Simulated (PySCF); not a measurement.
B3LYP has the VWN-RPA correlation part, as in Gaussian. Delta-SCF ions had no search for a lower state. Excitations are Tamm–Dancoff values on a coarser integration grid. The basis has no diffuse functions, so Rydberg states are missing or too high.

Cartesian coordinates (Å):
SMILES: CN[SiH2]N
```xyz
12

C     -1.7353    -0.4990    -0.7198
N     -0.5300    -0.5531     0.0908
Si     0.6059     0.7162     0.2812
N      2.1255     0.0249     0.6752
H     -2.6276    -0.2088    -0.1526
H     -1.6019     0.2337    -1.5172
H     -1.9353    -1.4643    -1.1929
H     -0.5427    -1.2782     0.7921
H      0.5103     1.4699    -0.9979
H      0.3706     1.6823     1.3900
H      2.5957    -0.6230     0.0640
H      2.7647     0.4995     1.2911
```
Charge 0, spin multiplicity 1.

### Question
What is the computed S1–T1 gap (TDA), dipole moment, total energy, HOMO, LUMO, T1 excitation (TDA), S1 excitation (TDA) and vertical ionisation energy (Delta-SCF) (B3LYP-D3(BJ)/def2-TZVP in PySCF)?

### Answer

| Item | Result |
|---|---|
| S1–T1 gap (TDA) | 0.29 eV |
| dipole moment | 0.98 D |
| total energy | -442.0785 Ha |
| HOMO | -6.39 eV |
| LUMO | 0.62 eV |
| T1 excitation (TDA) | 5.80 eV |
| S1 excitation (TDA) | 6.10 eV |
| vertical ionisation energy (Delta-SCF) | 8.72 eV |
